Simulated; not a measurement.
The numbers below are computed, except where a source is named.
Ra2+, 86 electrons, occupied as [Xe] 4f14 5d10 6s1.5 6p6 7s0.5 (fractional occupations, a model configuration). Level of theory: scalar-relativistic Kohn-Sham, LDA (Slater exchange, Perdew-Wang correlation), spin-polarised, spherical densities, finite nucleus; open shells are filled with parallel spins first (spin-orbit coupling, left out, can overturn this in heavy ions); Fermi nuclear charge, rms radius 5.7211 fm (a radial shooting solver on a logarithmic mesh with Libxc functionals).

Radial electron density D(r) = 4 pi r^2 rho(r):

```
   r/bohr * D(r) (the largest magnitude, 170, reaches the edge; | marks zero)
 0.001072 |     *
 0.001259 |       *
 0.001465 |        *
 0.001719 |          *
 0.002018 |             *
 0.002368 |                *
 0.002757 |                   *
 0.003235 |                      *
 0.003796 |                          *
 0.004455 |                             *
 0.005186 |                                 *
 0.006086 |                                    *
 0.007142 |                                      *
 0.008381 |                                       *
 0.009757 |                                        *
  0.01145 |                                       *
  0.01344 |                                     *
  0.01577 |                                    *
  0.01836 |                                   *
  0.02154 |                                    *
  0.02528 |                                       *
  0.02967 |                                            *
  0.03454 |                                                 *
  0.04053 |                                                     *
  0.04756 |                                                      *
  0.05581 |                                                   *
  0.06497 |                                              *
  0.07625 |                                           *
  0.08948 |                                            *
    0.105 |                                                *
   0.1222 |                                                    *
   0.1434 |                                                 *
   0.1683 |                                         *
   0.1975 |                                *
     0.23 |                              *
   0.2699 |                                  *
   0.3167 |                                    *
   0.3717 |                                *
   0.4327 |                        *
   0.5077 |                *
   0.5958 |           *
   0.6992 |          *
    0.814 |         *
   0.9553 |       *
    1.121 |    *
    1.315 |   *
    1.531 |  *
    1.797 | *
    2.109 |*
    2.475 |*
    2.881 *
    3.381 *
    3.968 *
    4.656 *
    5.421 *
    6.361 *
    7.465 *
     8.76 *
```

D(r) has 4 maxima, at r = 0.00937, 0.0450, 0.125, 0.314 bohr, and minima at 0.0185, 0.0800, 0.225 bohr, inside which lie 1.85, 10.93, 30.15 electrons.

The run behind this took 0.38 s of wall time on one thread (processor not recorded).
